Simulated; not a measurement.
Ideal-gas functions of GeH₃O₂, SMILES `[O][GeH2][OH]` radical at 600 K and 1 bar, from a frequency run at PBE0-D4/def2-TZVP.

Molar mass 107.63 g/mol, point group C1 (symmetry number 1), electronic degeneracy 2, moments of inertia 30.253, 75.577, 98.037 u Å². Harmonic wavenumbers (cm⁻¹, unscaled): 184, 266, 441, 603, 680, 724, 773, 826, 934, 2144, 2203, 3894.

Use S(trans) = R[1.5 ln M + 2.5 ln T − 1.1517]; rotational temperatures θ = 24.2544 K / I; S(rot) = R[ln(√π/σ · √(T³/θAθBθC)) + 1.5]; for each mode x = 1.438777 ν̃/T, S = R[x/(eˣ − 1) − ln(1 − e⁻ˣ)] and H = RT x/(eˣ − 1); 1 cm⁻¹ = 0.0119627 kJ/mol; R = 8.31446 J/(mol·K).

Q: By hand: the entropy, in J/(mol·K).

A: Translation 181.7. Rotation: θ = 0.8017, 0.3209, 0.2474 K, giving 108.5. Vibration, mode by mode: 15.18, 12.19, 8.23, 5.94, 5.11, 4.70, 4.28, 3.87, 3.16, 0.30, 0.27, 0.01, in all 63.2. Electronic 5.8. Sum 359.2 J/(mol·K).

Q: By hand: H − E and G − E in kJ/mol, counted from the electronic energy.

A: Zero-point energy ½ × 13672 × 0.0119627 = 81.8; thermal vibration 21.3; translation, rotation and pV give 4 RT = 20.0. H − E = 123.1 kJ/mol, and G − E = 123.1 − 600 × 359.2/1000 = -92.4 kJ/mol.

Vibration gives 18 % of the entropy. The sum counts one conformer and one mirror image; others add a mixing term.

Wall-clock times of runs on this molecule (6 atoms): PBE0-D4/def2-TZVP vibrational analysis, 88 s; PBE0-D4/def2-TZVP relaxation, 2.1 min. They ran on 2 threads of AMD EPYC 7R13 (where recorded). Some hosts were shared, and the program was a development build.
